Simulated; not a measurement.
A set of 12 reactions (hydrolysis), with CCSD(T)/CBS values in kJ/mol:

| reaction | ΔE |
| --- | --- |
| `C=CC(=C)I` + H₂O → `C=CC(=C)O` + HI | 20.9 |
| `COB[SiH3]` + H₂O → `OB[SiH3]` + CH₃OH | 13.7 |
| `S[SiH2]C1BC1` + H₂O → `OC1BC1` + `[SiH3]S` | 132.1 |
| `FC1C[SiH2]1` + H₂O → `OC1C[SiH2]1` + H–F | -5.0 |
| `C#C[SiH2][SiH2]C` + H₂O → `C#C[SiH2]O` + `C[SiH3]` | -88.6 |
| `CCCCCCCCCCCC` + H₂O → `CCCCCCCCO` + `CCCC` | 44.6 |
| `[OH][GeH2][CH2][SiH](O)F` + H₂O → `OC[SiH](O)F` + `[OH][GeH3]` | 145.8 |
| `C[C](=N)[GeH3]` + H₂O → `CC(=N)O` + GeH₄ | -12.5 |
| `[OH][AlH][CH2][SeH]` + H₂O → `[OH][AlH][OH]` + `C[SeH]` | -121.7 |
| `CB[CH2][GaH2]` + H₂O → `[OH][GaH2]` + `CBC` | -44.9 |
| `C[Si]S` + H₂O → `C[Si]O` + H₂S | -13.5 |
| `CCCCCS` + H₂O → `CCCO` + `CCS` | 49.3 |

Isolated molecules relaxed with PBE0-D4/def2-TZVP; ΔE leaves out vibrations. CCSD(T)/CBS adds triple-zeta CCSD(T) − MP2 to the extrapolated MP2 energy (def2 sets, frozen cores). This one scheme is used for every species. DFT in def2-TZVPP. B3LYP here is the variant with VWN-RPA as its local correlation; programs differ in this. def2 core potentials past Kr. For Ga, Ge, I, Se outer-core shells are correlated without core-valence functions, which leaves a few kJ/mol of doubt a bond. Scalar relativity is left out up to krypton. One conformer a species, not always the lowest. Close contacts that the SMILES don't draw, and that count in the energies: Se···Al 2.72 Å in `[OH][AlH][CH2][SeH]`.

Q: Give the mean, mean absolute and largest difference (level minus CCSD(T)/CBS, kJ/mol) for: PBE-D4, PBE0-D4, B3LYP-D4, PBE, r2SCAN, PBE0, HF/def2-TZVPP, MP2/def2-TZVPP, CCSD/def2-TZVPP, CCSD(T)/def2-TZVPP, HF/def2-QZVPP, MP2/def2-QZVPP, MP2/CBS(def2), CCSD/CBS(def2). (Best estimate.)

A: Computed: 
```
             level   mean  mean absolute  largest
            PBE-D4   -3.6           10.6     19.8
           PBE0-D4   -3.7            8.7    -18.1
          B3LYP-D4   -8.8            9.8    -16.7
               PBE   -9.3           14.4    -27.5
            r2SCAN   -9.6           11.1    -23.3
              PBE0   -8.9           12.1    -24.0
     HF/def2-TZVPP  -25.3           26.9    -42.6
    MP2/def2-TZVPP    0.2            4.4     -7.9
   CCSD/def2-TZVPP   -7.2            7.3    -14.0
CCSD(T)/def2-TZVPP   -4.2            4.2     -8.8
     HF/def2-QZVPP  -25.5           27.1    -42.1
    MP2/def2-QZVPP    2.6            5.2     11.7
     MP2/CBS(def2)    4.5            6.4     15.1
    CCSD/CBS(def2)   -3.0            3.1     -5.2
```

The largest T1 diagnostic in the set is 0.015, for `[OH][GaH2]` (customary mark 0.02).

CCSD(T)/CBS is a level of theory with its own doubt, and the functionals carry their triple-zeta basis error, so these figures describe this set and don't rank the functionals.

Wall-clock times of runs on species here (2 to 38 atoms): PBE-D4/def2-TZVPP single point (37 runs), 0.2 to 12 s each on 2 to 11 threads, plus one NVIDIA H100 GPU for 4 of the runs; PBE0-D4/def2-TZVPP single point (37 runs), 0.15 to 12 s each on 2 to 11 threads, plus one NVIDIA H100 GPU for 4 of the runs; CCSD(T)/def2-QZVPP single point (10 runs), 0.75 to 87 s each on 2 to 4 threads, plus one NVIDIA H100 GPU for 2 of the runs; MP2/def2-QZVPP single point (26 runs), 3.5 to 29 s each on 2 to 11 threads, plus one NVIDIA H100 GPU for 6 of the runs; CCSD(T)/def2-TZVPP single point (37 runs), 0.25 s to 6.1 min each on 2 to 11 threads, plus one NVIDIA H100 GPU for 6 of the runs; PBE0-D4/def2-TZVP vibrational analysis (27 runs), 0.8 s to 3.1 min each on 2 to 4 threads. They ran on various AMD EPYC, Arm Neoverse and Intel Xeon processors (where recorded). Some hosts and some GPUs were shared, and the program was a development build.
